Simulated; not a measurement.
Ti(C5H4F)Cl3 (C5H4Cl3FTi). The state is a singlet with charge 0. Geometry PBE-D4/def2-SVP, basis def2-TZVP.

Cartesian coordinates in Å:
```
Ti -0.681 1.057 0.054
C 1.440 -0.121 0.061
F 2.596 0.523 0.169
C 0.661 -0.589 1.155
C -0.498 -1.208 0.596
C -0.423 -1.102 -0.826
C 0.775 -0.410 -1.164
H 0.906 -0.468 2.214
H -1.326 -1.646 1.165
H -1.184 -1.445 -1.536
H 1.122 -0.124 -2.162
Cl -0.534 2.114 1.993
Cl -2.858 0.854 -0.300
Cl 0.003 2.565 -1.418
```

```json
{"run": "A", "HOMO (eV)": "-6.91", "LUMO (eV)": "-3.87"}
{"run": "B", "HOMO (eV)": "-7.81", "LUMO (eV)": "-3.02"}
{"run": "C", "HOMO (eV)": "-6.65", "LUMO (eV)": "-3.87"}
{"run": "D", "HOMO (eV)": "-10.00", "LUMO (eV)": "-0.97"}
{"run": "E", "HOMO (eV)": "-10.21", "LUMO (eV)": "0.99"}
```

Q: The runs used HF, PBE, PBE0, r2SCAN, ωB97X-V. Estimate which is which.

A: A r2SCAN (0 % exact exchange); B PBE0 (25 % exact exchange); C PBE (0 % exact exchange); D ωB97X-V (range-separated); E HF (100 % exact exchange). Exact exchange lowers occupied and raises empty levels; among semilocal functionals meta-GGAs tend to open the gap a little, and such runs are hard to tell apart. The gap grows from 2.78 eV (PBE) to 11.20 eV (HF).

Run times: 5 timed runs behind this (inputs of 14 atoms) took 9.5 to 43 s of wall time each (median 23 s), on 4 threads of Arm Neoverse V1. Of these: PBE-D4/def2-TZVP single point, 9.5 s; wB97X-V/def2-TZVP single point, 43 s. This isn't a like-for-like benchmark. The hosts were shared, so the times are rough. The program was a development build.
